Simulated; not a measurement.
A set of 12 reactions (substitution), with CCSD(T)/CBS values in kJ/mol:

| reaction | ΔE |
| --- | --- |
| `B[SiH](F)CC` + `OB(O)[TeH]` → `CC[Te]B(O)O` + `B[SiH2]F` | 21.7 |
| `CCB(C)O` + `CB(N)O` → `CNB(C)O` + `CCBO` | 94.1 |
| `CCC(CC)C(C)C` + `[SH][GaH2]` → `C[S][GaH2]` + `CCC(CC)CC` | 18.7 |
| `N#CC=O` + `O[SiH2]F` → `O=CO[SiH2]F` + `C#N` | -43.6 |
| `NC(F)S` + H₂Se → `FC(S)[SeH]` + NH₃ | 4.6 |
| `C=NCNC` + `[SiH3]S` → `C=NCS[SiH3]` + CH₃NH₂ | 0.0 |
| `FC[SiH2]CF` + `OCF` → `FCOCF` + `FC[SiH3]` | 22.4 |
| `[AlH2][CH2]C[TeH]` + HBr → `[AlH2][CH2]CBr` + H₂Te | 13.2 |
| `CB(S)CF` + `N#CO` → `N#COCF` + `CBS` | 53.2 |
| `[AlH2][C]1(Cl)C[SiH2]1` + HBr → `ClC1(Br)C[SiH2]1` + `[AlH3]` | 84.7 |
| `CC(C)(C)F` + `[SiH3][SiH2][TeH]` → `C[Te][SiH2][SiH3]` + `CC(C)F` | 9.2 |
| `C/C=C(\N)Cl` + `NC(O)O` → `COC(N)O` + `C=C(N)Cl` | 52.7 |

Gas-phase electronic energies from the program, PBE0-D4/def2-TZVP geometries. CCSD(T)/CBS adds triple-zeta CCSD(T) − MP2 to the extrapolated MP2 energy (def2 sets, frozen cores). This one scheme is used for every species. Functionals use def2-TZVPP. B3LYP here is the variant with VWN-RPA as its local correlation; programs differ in this. Elements past krypton have def2 core potentials. For Br, Ga, Se, Te outer-core shells are correlated without core-valence functions, which leaves a few kJ/mol of doubt a bond. Scalar relativity is left out up to krypton. Each species was taken in one conformer, which may not be the lowest. Close contacts that the SMILES don't draw, and that count in the energies: Cl···Al 2.46 Å in `[AlH2][C]1(Cl)C[SiH2]1`.

**Question.** Give the mean, mean absolute and largest difference (level minus CCSD(T)/CBS, kJ/mol) for: PBE0-D4, B3LYP-D4, ωB97M-V, B2PLYP, PBE, r2SCAN, PBE0, B3LYP, HF/def2-TZVPP, CCSD/def2-TZVPP, CCSD(T)/def2-TZVPP, HF/def2-QZVPP, SCS-MP2/def2-QZVPP, CCSD/CBS(def2). (An estimate is asked.)

**Answer.** The program gave:
| level | mean | mean absolute | largest |
| --- | --- | --- | --- |
| PBE0-D4 | 0.9 | 2.9 | 8.7 |
| B3LYP-D4 | -1.9 | 3.6 | -6.7 |
| ωB97M-V | 0.8 | 3.8 | 8.9 |
| B2PLYP | -1.7 | 4.0 | -7.9 |
| PBE | -0.8 | 4.6 | -14.2 |
| r2SCAN | 0.9 | 5.4 | 10.5 |
| PBE0 | 0.6 | 4.4 | 10.6 |
| B3LYP | -2.2 | 6.4 | -14.9 |
| HF/def2-TZVPP | -3.9 | 12.5 | 22.5 |
| CCSD/def2-TZVPP | 0.3 | 4.1 | 7.0 |
| CCSD(T)/def2-TZVPP | -0.1 | 3.1 | -5.6 |
| HF/def2-QZVPP | -4.0 | 12.3 | 22.1 |
| SCS-MP2/def2-QZVPP | -1.9 | 2.4 | -7.0 |
| CCSD/CBS(def2) | 0.4 | 1.2 | 2.9 |

The largest T1 diagnostic in the set is 0.016, for `N#CC=O` (customary mark 0.02).

CCSD(T)/CBS is a level of theory with its own doubt, and the functionals carry their triple-zeta basis error, so these figures describe this set and don't rank the functionals.

Wall-clock times of runs on species here (2 to 26 atoms): PBE0-D4/def2-TZVPP single point (47 runs), 0.25 to 10 s each on 2 to 6 threads, plus one NVIDIA H100 GPU for 3 of the runs; wB97M-V/def2-TZVPP single point (47 runs), 0.95 to 23 s each on 2 to 6 threads, plus one NVIDIA H100 GPU for 3 of the runs; MP2/def2-QZVPP single point (37 runs), 4.3 to 51 s each on 2 to 6 threads, plus one NVIDIA H100 GPU for 3 of the runs; PBE0-D4/def2-TZVP vibrational analysis (32 runs), 1.5 s to 4.3 min each on 2 to 4 threads. They ran on various AMD EPYC, Arm Neoverse and Intel Xeon processors (where recorded). Some hosts and some GPUs were shared with other jobs. The program was a development build.
